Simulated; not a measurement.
Species: neutral argon. Configuration: [Ar]. All-electron calculation, Dirac Kohn-Sham, BLYP, spin-unpolarised, spherical densities, point nucleus; speed of light set to 685.18 atomic units (5 times the physical value, a model run). Program: a radial shooting solver on a logarithmic mesh with Libxc functionals.

Normalised radial functions P(r) = r R(r) (large component), r in bohr:

```
   r/bohr * 1s1/2 (the largest magnitude, 3.03, reaches the edge; | marks zero)
  0.01061 |                       *
  0.01533 |                              *
  0.02197 |                                       *
  0.03174 |                                                *
   0.0455 |                                                     *
  0.06574 |                                                      *
  0.09498 |                                               *
   0.1361 |                                *
   0.1967 |                *
   0.2819 |     *
   0.4074 |*
   0.5839 *
   0.8436 *
    1.219 *
    1.747 *
    2.524 *
    3.618 *
    5.228 *
```

1s1/2: eigenvalue -3108.8 eV, 0 radial nodes, <r> = 0.0862 bohr, 90 % of the charge inside 0.154 bohr.

Time and hardware: the run behind this took 0.1 s on one thread (processor not recorded).
